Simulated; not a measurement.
All-electron atom: Np45+ in [Kr] 4d10 4f2.

All-electron calculation, scalar-relativistic Kohn-Sham, XLYP, spin-polarised, spherical densities, point nucleus; open shells are filled with parallel spins first (spin-orbit coupling, left out, can overturn this in heavy ions). Program: a radial shooting solver on a logarithmic mesh with Libxc functionals.

Energy parts (eV):
total: -747899.57
kinetic: 891186.20
electron-nucleus: -1800210.94
Hartree: 172044.68
exchange-correlation: -10919.51

Orbitals (lengths in bohr, moments of r in powers of bohr):
orbital,occ.,eigenvalue (eV),<r^2>,<r>
1s down,1,-121250.2,0.0002532,0.01341
1s up,1,-121250.2,0.0002532,0.01341
2s up,1,-24391.49,0.003779,0.05633
2s down,1,-24391.35,0.003779,0.05633
2p up,3,-20516.55,0.003404,0.05269
2p down,3,-20516.43,0.003404,0.05269
3s up,1,-7652.776,0.02396,0.1447
3s down,1,-7649.104,0.02394,0.1446
3p up,3,-6576.494,0.02570,0.1489
3p down,3,-6572.590,0.02568,0.1488
3d up,5,-5673.585,0.02133,0.1353
3d down,5,-5670.576,0.02131,0.1352
4s up,1,-3254.117,0.1003,0.2985
4s down,1,-3249.074,0.1004,0.2987
4p up,3,-2875.293,0.1130,0.3160
4p down,3,-2870.669,0.1132,0.3162
4d up,5,-2521.173,0.1153,0.3174
4d down,5,-2516.523,0.1154,0.3176
4f up,2,-2186.799,0.09842,0.2945
4f down,0,-2181.155,0.09865,0.2948

The highest occupied level is 4f up at -2186.8 eV. For comparison, the ionisation energy in NIST's Atomic Spectra Database is 2230 eV (theoretical). In exact Kohn-Sham theory the highest level is minus the ionisation energy; the functional's error, spin-orbit coupling or QED terms that a run lacks, the filling of open shells and the uncertainty of a tabulated value can all part the two. The density falls to 0.001 e/bohr^3 at r = 0.92 bohr.

The calculation behind this took 0.22 s (wall time) on one thread (processor not recorded).
